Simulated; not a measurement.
All-electron atom: No4+ in [Rn] 5f11.5 7p0.5 (fractional occupations, a model configuration). Method: scalar-relativistic Kohn-Sham, r2SCAN, spin-unpolarised, spherical densities, finite nucleus; meta-GGA in the generalised Kohn-Sham scheme; Fermi nuclear charge, rms radius 5.9 fm (estimated from 0.836 A^(1/3) + 0.57 fm); computed with a radial shooting solver on a logarithmic mesh with Libxc functionals.

X-ray form factor f0, the Fourier transform of the density (f0(0) = 98):

sin(theta)/lambda (1/angstrom)  f0 (electrons)
0.05                                    97.130
0.1                                     94.713
0.15                                    91.181
0.2                                     86.967
0.25                                    82.413
0.3                                     77.792
0.4                                     69.126
0.5                                     61.818
0.6                                     55.849
0.8                                     46.744
1                                       40.053
1.25                                    33.751
1.5                                     28.741
2                                       20.998

The calculation behind this took 0.17 s of wall time on one thread of Arm Neoverse V2. The host was shared, so the time is rough.
